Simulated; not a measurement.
Species: C4H3O, SMILES `[c-]1ccco1` (charge -1, multiplicity 1).

### Question
Give a relaxed geometry from B3LYP-D3(BJ)/def2-TZVPD.

### Answer
the end point of this relaxation (outside a Z-matrix the atoms follow the SMILES, hydrogens last).
Bonds (Å): C1–C2 1.387, C1–O5 1.428, C2–C3 1.437, C2–H6 1.082, C3–C4 1.358, C3–H7 1.082, C4–O5 1.364, C4–H8 1.080. Bond angles (°): C2–C1–O5 103.4, C1–C2–C3 110.8, C1–C2–H6 123.9, C3–C2–H6 125.3, C2–C3–C4 105.5, C2–C3–H7 128.7, C4–C3–H7 125.7, C3–C4–O5 109.9, C3–C4–H8 132.6, O5–C4–H8 117.5, C1–O5–C4 110.4.
